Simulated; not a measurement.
**Relaxing a trial structure of CH6AlFMgSi**

The starting geometry of this gas-phase singlet was optimised with GFN2-xTB.

```xyz
11

C    -0.0904    0.1463    1.7131
Al   -1.5986   -0.8711    2.6561
F    -1.3656   -2.4580    1.8769
Mg    0.4553   -2.9264    2.5680
Si    1.5171   -0.7722    2.0711
H     2.4923   -0.7969    0.9306
H     2.2611   -0.2119    3.2351
H    -0.0026    1.2071    1.9623
H    -0.2774    0.1113    0.6288
H    -1.1071   -1.2911    4.1583
H    -3.0878   -0.4995    2.4629
```

Predict what becomes of its bonds when it is optimised with PBE0-D3(BJ)/pcseg-1.

A new bond forms, giving a structure with F3 bridging Al2 and Mg4, H10 bridging Mg4 and Al2, given below by its coordinates. Contacts that close: Mg4–H10 (2.76 → 2.03 Å).

The energy falls by 0.34 eV over 15 steps:

```json
{"step": "1", "E − E(last) (eV)": "0.335"}
{"step": "3", "E − E(last) (eV)": "0.064"}
{"step": "4", "E − E(last) (eV)": "0.040"}
{"step": "6", "E − E(last) (eV)": "0.005"}
{"step": "7", "E − E(last) (eV)": "0.002"}
{"step": "9", "E − E(last) (eV)": "0.001"}
{"step": "10", "E − E(last) (eV)": "0.000"}
{"step": "12", "E − E(last) (eV)": "0.000"}
{"step": "13", "E − E(last) (eV)": "0.000"}
{"step": "15", "E − E(last) (eV)": "0.000"}
```

Final geometry (Å):

```yaml
atoms:
  - { symbol: C, position_ang: [-0.0710, 0.1099, 1.7493] }
  - { symbol: Al, position_ang: [-1.6318, -0.8696, 2.5020] }
  - { symbol: F, position_ang: [-1.3709, -2.5488, 1.7919] }
  - { symbol: Mg, position_ang: [0.2450, -2.7452, 2.9152] }
  - { symbol: Si, position_ang: [1.5947, -0.7586, 2.0782] }
  - { symbol: H, position_ang: [2.4540, -0.8490, 0.8559] }
  - { symbol: H, position_ang: [2.3786, -0.0378, 3.1307] }
  - { symbol: H, position_ang: [-0.0312, 1.1486, 2.1113] }
  - { symbol: H, position_ang: [-0.2081, 0.1585, 0.6560] }
  - { symbol: H, position_ang: [-1.0105, -1.5390, 3.9544] }
  - { symbol: H, position_ang: [-3.1526, -0.4313, 2.5182] }
```

Frequencies at the end are all real (lowest 61 cm⁻¹). Run with an electronic-structure code, 40 s on 2 threads of Arm Neoverse V2 (shared host).
